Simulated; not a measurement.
Fractional charge and spin in the 6p shell of actinium: the spin-up occupation runs from 2 to 3 and the spin-down occupation from 2 to 3; the fullest corner is Ac2+, [Hg] 7s(up 0.5, down 0.5) 6p(up 3, down 3). Calculated with a radial shooting solver on a logarithmic mesh with Libxc functionals: scalar-relativistic Kohn-Sham, r2SCAN, spin-polarised, spherical densities, finite nucleus; meta-GGA in the generalised Kohn-Sham scheme; Fermi nuclear charge, rms radius of each element as measured or else 0.836 A^(1/3) + 0.57 fm. Energy (eV) above the fullest corner. The planes named below are the two flat planes that join the four corners, with an edge along up + down = one added electron.

down \ up,2,2.25,2.5,2.75,3
2,90.142,76.466,63.448,51.087,39.381
2.25,76.466,63.527,51.238,39.597,28.602
2.5,63.448,51.238,39.670,28.741,18.449
2.75,51.087,39.597,28.741,18.515,8.916
3,39.381,28.602,18.449,8.916,0.000

Corners above the fullest one (they belong to Ac3+ and the next ion): (up 3, down 2) 39.381 eV, (up 2, down 3) 39.381 eV, (up 2, down 2) 90.142 eV. With half an added electron in each spin the energy lies 0.289 eV from the planes, and with half an added electron in spin up alone -1.313 eV. The planes are only a guide here: the flat-plane condition holds for ground states with one frontier orbital, while this shell lies below other occupied shells, so the corners above the fullest one are inner-hole states and not the ground states of those ions.

Run times: 15 timed runs behind this took 0.35 to 6.9 s of wall time each (median 0.38 s), on one thread (processor not recorded).
